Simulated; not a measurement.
Molecular dynamics of ClF2HSi

The input (input.yaml):

```yaml
crystal:
  periodic: [false, false, false]
  atoms:
    - { symbol: Si, position_ang: [-0.366164, 1.0e-06, 0.308772] }
    - { symbol: H, position_ang: [0.831331, 0.0, 1.415859] }
    - { symbol: Cl, position_ang: [2.167331, -1.0e-06, 0.535348] }
    - { symbol: F, position_ang: [-0.601601, 1.271207, -0.62429] }
    - { symbol: F, position_ang: [-0.601598, -1.271206, -0.62429] }
basis:
  gaussian: { orbitals: "6-31G*" }
hamiltonian:
  xc: pbe0
  dispersion: d4
md:
  timestep: 0.5
  n_steps: 200
  ensemble: nve
  temperature: 300.0
  initial_velocities: maxwell_boltzmann
  seed: 10859
```

Command:

```bash
$ dft run input.yaml --threads 1 --pin off --max-ram 2048MiB --backend cpu --events-out ev --progress --plain --runs-dir out
```

It starts at the highest image of a converged band. Of that band: Neighbouring images differ by up to 1.7 eV, so the band resolves the path poorly. A vibrational analysis at the climbing image gives one clearly imaginary mode, 983i cm⁻¹: a first-order saddle point.

Output, in part (step lines, the closing report, with atoms numbered from 0):

```
md step     0: t =     0.00 fs  T =   300.0 K  F+E_penalty+E_count = -25838.08636170 eV  E_kin = 0.116334 eV  conserved = -25837.97002770 eV  (26 SCF iters)
md step     1: t =     0.50 fs  T =   297.9 K  F+E_penalty+E_count = -25838.08552648 eV  E_kin = 0.115514 eV  conserved = -25837.97001240 eV  (24 SCF iters)
md step     2: t =     1.00 fs  T =   291.9 K  F+E_penalty+E_count = -25838.08319133 eV  E_kin = 0.113201 eV  conserved = -25837.96999022 eV  (25 SCF iters)
md step     3: t =     1.50 fs  T =   282.9 K  F+E_penalty+E_count = -25838.07967076 eV  E_kin = 0.109707 eV  conserved = -25837.96996342 eV  (24 SCF iters)
md step     4: t =     2.00 fs  T =   271.9 K  F+E_penalty+E_count = -25838.07535948 eV  E_kin = 0.105425 eV  conserved = -25837.96993406 eV  (25 SCF iters)
md step     5: t =     2.50 fs  T =   259.9 K  F+E_penalty+E_count = -25838.07069920 eV  E_kin = 0.100795 eV  conserved = -25837.96990404 eV  (25 SCF iters)
md step     6: t =     3.00 fs  T =   248.3 K  F+E_penalty+E_count = -25838.06614815 eV  E_kin = 0.096273 eV  conserved = -25837.96987499 eV  (25 SCF iters)
md step     7: t =     3.50 fs  T =   238.0 K  F+E_penalty+E_count = -25838.06215447 eV  E_kin = 0.092306 eV  conserved = -25837.96984825 eV  (24 SCF iters)
[... lines left out ...]
Total energy: -25838.65021006 eV, -949.5528811534 hartree
Atom 0 at    -1.282892    -0.020278     0.080428 Å, force     0.357161     0.570840    -0.098185 eV/Å
Atom 1 at     2.643121    -0.377012    -0.731251 Å, force    -0.055553     0.716746     2.135035 eV/Å
Atom 2 at     2.643506     0.059506     0.569500 Å, force     0.036099    -0.731497    -2.094687 eV/Å
Atom 3 at    -0.359578     1.247393    -0.395703 Å, force    -0.415463    -0.842383     0.120758 eV/Å
Atom 4 at    -0.473083    -1.308447    -0.465127 Å, force     0.077757     0.286295    -0.062921 eV/Å
Dipole moment:    -0.146646    -0.111099    -0.204644 e Å
```

The steps, from the saved trajectory:

```csv
time (fs),T (K),potential energy less start (eV),conserved less start (meV/atom)
0,300,0.000,0.00
3,248,0.020,0.03
6,240,0.023,0.05
9,390,-0.035,0.01
12,430,-0.051,-0.06
15,451,-0.058,0.07
18,765,-0.181,-0.10
21,704,-0.156,0.11
24,1191,-0.347,-0.18
27,1233,-0.361,0.21
30,1644,-0.522,-0.23
33,1441,-0.442,0.12
36,1950,-0.641,-0.28
39,1821,-0.589,0.16
42,1875,-0.611,-0.13
45,1599,-0.503,0.10
48,1929,-0.633,-0.28
51,1740,-0.558,0.02
54,1642,-0.521,-0.04
57,1484,-0.459,0.05
60,1621,-0.513,-0.19
63,1540,-0.482,-0.17
66,1312,-0.392,0.06
69,1410,-0.431,-0.04
72,1427,-0.437,0.04
75,1656,-0.527,-0.30
78,1396,-0.424,0.12
81,1738,-0.559,-0.18
84,1616,-0.509,0.23
87,1923,-0.631,-0.26
90,1633,-0.516,0.13
93,2034,-0.674,-0.28
96,1832,-0.593,0.18
99,1935,-0.635,-0.14
```

All steps were run. The conserved energy stayed within 0.31 meV per atom of its start (net change 0.045 meV per atom), so the integration is sound. The kinetic energy rose, since the run started high on the potential surface and went downhill. It ends in pieces (ClH + F2Si), so much of that is their flight and rotation, not heat. A run of 0.1 ps of so small a system gives no equilibrium averages. The orbitals stay closed-shell, which can raise the energy where a bond breaks towards radicals; this wasn't checked here.

Between its relaxed ends the band would form H2–Cl3 and break Si1–H2, Si1–Cl3. These pairs go: H2–Cl3 1.60 → 1.37 Å, Si1–H2 1.63 → 4.02 Å, Si1–Cl3 2.54 → 3.96 Å. In the last frame they stand as after the step (other bonds may differ from the relaxed reactants and products). It ends as ClH + F2Si. Pairs count as bonded within 1.25 times the sum of covalent radii (0.12 Å more for H–H).

Last frame:

```xyz
5
Properties=species:S:1:pos:R:3
Si -1.283 -0.020 0.080
H 2.643 -0.377 -0.731
Cl 2.643 0.059 0.570
F -0.360 1.247 -0.396
F -0.473 -1.308 -0.465
```

Time of the run: 7.9 min on 1 thread of Arm Neoverse V1, with other jobs on the host, peak memory 0.13 GiB.
